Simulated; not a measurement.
`C#C[SiH3]` + `CCOCN` → `C#C[SiH2]CN` + ethanol  (formal exchange of groups at the Si–H bond)

Isolated molecules relaxed with PBE0-D4/def2-TZVP; ΔE leaves out vibrations. CBS: MP2 limit from def2 TZ/QZ plus the TZ coupled-cluster correction, frozen cores. Functionals use def2-TZVPP. Each species was taken in one conformer, which may not be the lowest.

```csv
level,ΔE (kcal/mol)
PBE-D4,-7.0
ωB97M-V,-7.1
B2PLYP,-5.9
r2SCAN,-6.2
HF/def2-QZVPP,-3.7
SCS-MP2/def2-QZVPP,-7.1
MP2/CBS(def2),-8.7
CCSD/CBS(def2),-7.5
```

Problem. What does CCSD(T)/CBS give? (Best estimate.)

Solution. Computed: -7.6 kcal/mol. The listed levels differ from it by 0.6, 0.5, 1.7, 1.4, 3.9, 0.5, -1.1, 0.1 kcal/mol.

Largest T1 diagnostic among the species: 0.013.

The D4 term adds −1.0 kcal/mol with B3LYP and −0.5 kcal/mol with PBE0; it sums over pairs of atoms, weighted by their polarisabilities, and B3LYP, whose exchange is more repulsive, gets the larger term. In def2-TZVPP, CCSD(T) changes the Hartree–Fock value by −2.9 kcal/mol (the triples alone add −0.1 kcal/mol) and MP2 changes it by −4.0 kcal/mol.

B3LYP here is the variant with VWN-RPA as its local correlation; programs differ in this.

CCSD(T)/CBS has its own doubt, a few kJ/mol and more with outer-core shells, so smaller differences from it don't rank the levels.

Wall-clock times of runs on species here (7 to 14 atoms): PBE-D4/def2-TZVPP single point (4 runs), 0.85 to 3 s each on 2 to 4 threads; PBE0-D4/def2-TZVP vibrational analysis (2 runs), 29 to 63 s each on 2 threads. They ran on Arm Neoverse V1 or Intel Xeon 6975P-C (where recorded). Some hosts were shared, and the program was a development build.
